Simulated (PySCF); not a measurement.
The multiplicity was assumed; other spin states weren't computed.

Cartesian coordinates (Å):
```xyz
18

Cr     0.0014    -0.0022     0.1837
O      0.0129    -0.0208     1.7508
N      2.0074    -0.0206    -0.3674
H      2.5841    -0.2200     0.4626
H      2.2668    -0.7332    -1.0624
H      2.3729     0.8641    -0.7420
N      0.0158     2.1112     0.1531
H      0.0805     2.6269    -0.7338
H     -0.8143     2.4831     0.6326
H      0.7927     2.4488     0.7366
N     -2.0125     0.0290    -0.3379
H     -2.2821     0.7593    -1.0102
H     -2.3830    -0.8460    -0.7302
H     -2.5772     0.2061     0.5053
N     -0.0140    -2.1143     0.1031
H     -0.0907    -2.6086    -0.7950
H      0.8224    -2.4972     0.5624
H     -0.7831    -2.4658     0.6887
```
Charge +2, spin multiplicity 3.

Predict the charge on the central atom (meta-Löwdin), spin population on the central atom (Mulliken), highest occupied spin orbital, charge on the central atom (Mulliken) and total energy from TPSSh-D3(BJ)/def2-TZVP // r2SCAN-D4/def2-SVP in PySCF.


```yaml
charge on the central atom (meta-Löwdin): 1.19 e
spin population on the central atom (Mulliken): 2.13
highest_occupied_spin_orbital: -14.04 eV
charge on the central atom (Mulliken): 0.73 e
total_energy: -1345.6455 Ha
```
